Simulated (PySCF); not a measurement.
Bk⁵³⁺: ionisation energy

Bk⁵³⁺ [Kr] 4d8 (3F) → Bk⁵⁴⁺ [Kr] 4d7 (4F), as a difference of total energies. Computed with PySCF 2.14 in an even-tempered Gaussian basis (18 s from 7.4 bohr⁻², ratio 2.5; 14 p from 9.7 bohr⁻², ratio 2.5; 8 d from 9.7 bohr⁻², ratio 2.5; 4 f from 45 bohr⁻², ratio 2.7; 3 g from 68 bohr⁻², ratio 2.7), with the spin-free X2C one-electron Hamiltonian (Gaussian nucleus). The calculations carry no spin-orbit coupling.

```json
{"method": "UHF", "ionisation energy (eV)": "3260.9"}
{"method": "M06-L", "ionisation energy (eV)": "3264.5"}
{"method": "revPBE", "ionisation energy (eV)": "3262.9"}
```

Spin-orbit coupling is strong in these open shells (close to jj coupling). The scalar numbers leave it out and a first-order estimate fails, so it can dominate the gap to the real levels.

Breit and QED terms and the two-electron picture change are absent.

For comparison: 3232 ± 5 eV (theoretical estimate listed by NIST; NIST Atomic Spectra Database, ionization energies).
